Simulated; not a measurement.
Q: Valence configurations of the thorium ion Th2+ (all share [Rn]). Calculated with a radial shooting solver on a logarithmic mesh with Libxc functionals: Dirac Kohn-Sham, PBEsol, spin-unpolarised, spherical densities, finite nucleus; open shells fill j = l - 1/2 first; Fermi nuclear charge, rms radius 5.7848 fm. Order these by energy: 5f1 7s1; 5f2; 5f1 6d0.5 7p0.5; 5f1 6d1; 6d2; 5f1 7p1; 5f0.5 6d1.5; 6d1 7s1; 7s1 7p1; 6d1 7p1.

A: From the lowest, in eV above it: 5f1 7s1 0.000; 5f1 6d1 0.056; 5f0.5 6d1.5 0.157; 6d2 0.690; 5f2 0.987; 6d1 7s1 1.120; 5f1 6d0.5 7p0.5 1.836; 5f1 7p1 3.723; 6d1 7p1 5.055; 7s1 7p1 5.887. NIST lists [Rn] 5f1 6d1 as the ground configuration; this level of theory puts 5f1 7s1 lower, by 0.056 eV. The energies are those of spherical spin-averaged densities, not of single terms.

Time and hardware: 10 timed runs behind this needed 0.21 to 0.25 s of wall time each (median 0.23 s), on one thread (processor not recorded).
